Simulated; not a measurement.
Consider the ligand exchange at the Si–O bond: `CO[Si](O)(O)O[SiH3]` + `[SiH3]SS` → `[SiH3]SS[SiH3]` + `CO[Si](O)(O)O`.

Calculated with an electronic-structure code (gas phase, PBE0-D4/def2-TZVP geometries, no zero-point term in ΔE). CBS: MP2 limit from def2 TZ/QZ plus the TZ coupled-cluster correction, frozen cores. Functionals use def2-TZVPP. One conformer a species, not always the lowest.

```csv
level,ΔE (kJ/mol)
r2SCAN,47.7
HF/def2-QZVPP,80.7
```

(1) What does CCSD(T)/CBS give? (Estimate.)

Largest T1 diagnostic among the species: 0.012.

## Answers

(1) The calculation gave: +50.0 kJ/mol. The listed levels differ from it by -2.3, 30.7 kJ/mol.

From PBE to PBE0 (25 % exact exchange), in def2-TZVPP and without D4, ΔE moves by +5.9 kJ/mol. In def2-TZVPP, CCSD(T) changes the Hartree–Fock value by −24.6 kJ/mol (the triples alone add −5.0 kJ/mol) and MP2 changes it by −29.3 kJ/mol.

CCSD(T)/CBS has its own doubt, a few kJ/mol and more with outer-core shells, so smaller differences from it don't rank the levels.

Wall-clock times of runs on species here: PBE0-D4/def2-TZVP vibrational analysis (2 runs), 71 s to 3.2 min each. They ran on 2 to 4 threads of Arm Neoverse V1 or Arm Neoverse V2. Shared hosts; development build.
